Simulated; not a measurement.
Ionisation ladder of copper, from Cu22+ to Cu28+. Each ion is in the ground configuration listed by NIST, and IE = E(next ion) - E(this ion), with E = 0 for the bare nucleus. All-electron calculation, Dirac Kohn-Sham, BLYP, spin-unpolarised, spherical densities, finite nucleus; open shells fill j = l - 1/2 first; Fermi nuclear charge, rms radius 3.8823 fm. Program: a radial shooting solver on a logarithmic mesh with Libxc functionals.

species,configuration,E (hartree),"IE, Delta-SCF (eV)","IE, NIST (eV)",kind,error (eV)
Cu22+,[He] 2s2 2p3,-1258.49351,2039.2,2044,semi-emp.,-4.8
Cu23+,[He] 2s2 2p2,-1183.55571,2184.5,2179,semi-emp.,+5.1
Cu24+,[He] 2s2 2p1,-1103.27638,2307.5,2307,semi-emp.,+0.2
Cu25+,[He] 2s2,-1018.47844,2484.7,2479,semi-emp.,+5.6
Cu26+,[He] 2s1,-927.16819,2583.2,2587.0,theory,-3.7
Cu27+,[He],-832.23554,11115.5,11062.4,theory,+53.0
Cu28+,1s1,-423.74919,11530.8,11567.6,theory,-36.8

Reference values: NIST Atomic Spectra Database (exp. = measured, semi-emp. = semi-empirical, theory = theoretical value adopted there). Errors are taken from the NIST values before rounding. The ionisation energy per charge of the ion left behind rises most, in proportion, at Cu27+ ([He]), from 95.676 to 396.98 eV. Against the entries that are not theoretical the mean signed error is +0.1 % and the largest -0.2 %. Spin polarisation and multiplet splitting are left out, so open shells lie too high by an amount that depends on their filling.

Beside tabulated values, note that spin-unpolarised runs miss the spin-polarisation part of the exchange energy of open shells.

Timing: 7 timed runs behind this needed 0.02 to 0.04 s of wall time each (median 0.03 s), on one thread (processor not recorded).
